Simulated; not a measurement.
Reactions of `NC[SiH2]N`.

Computed with an electronic-structure code on PBE0-D4/def2-TZVP structures; ΔE is electronic, products minus reactants. CCSD(T)/CBS is the MP2 limit (def2-TZVPP, def2-QZVPP) plus CCSD(T) − MP2 in def2-TZVPP, frozen cores. This one scheme is used for every species. Functionals use def2-TZVPP. B3LYP here is the variant with VWN-RPA as its local correlation; programs differ in this. For Ge outer-core shells are correlated without core-valence functions, which leaves a few kJ/mol of doubt a bond. Scalar relativity is left out up to krypton. Each species was taken in one conformer, which may not be the lowest.

```csv
reaction,HF/CBS(def2) (kJ/mol),B3LYP-D4 (kJ/mol),r2SCAN-D4 (kJ/mol)
`NC[SiH2]N` + `C#CCCS` → `C#C[SiH2]CN` + `NCCS`,63,62,62
`NC[SiH2]N` + `[NH2][GeH2][O]BF` → `N[SiH2]OBF` + `N[CH2][GeH2][NH2]`,-51,-45,-44
`NC[SiH2]N` + H₂O → `N[SiH2]CO` + NH₃,17,13,12
`NC[SiH2]N` + H–F → `NC[SiH2]F` + NH₃,-103,-88,-89
`NC[SiH2]N` + CH₃OH → `CO[SiH2]N` + CH₃NH₂,-136,-120,-118
`NC[SiH2]N` + `C=NB(C)F` → `NC[SiH](N)F` + `C=NBC`,-34,-42,-44
```

(1) Give the CCSD(T)/CBS values in the same order. (Estimate.)

Largest T1 diagnostic: 0.014, for `C=NBC`.

## Answers

(1) The program gave: 60, -49, 19, -85, -118, -44 kJ/mol.

Wall-clock times of runs on species here (2 to 12 atoms): PBE0-D4/def2-TZVPP single point (18 runs), 0.15 to 4.1 s each; PBE0-D4/def2-TZVP vibrational analysis (13 runs), 0.8 s to 3.4 min each. They ran on 2 to 4 threads of various AMD EPYC, Arm Neoverse and Intel Xeon processors (where recorded). Some hosts were shared with other jobs. The program was a development build.
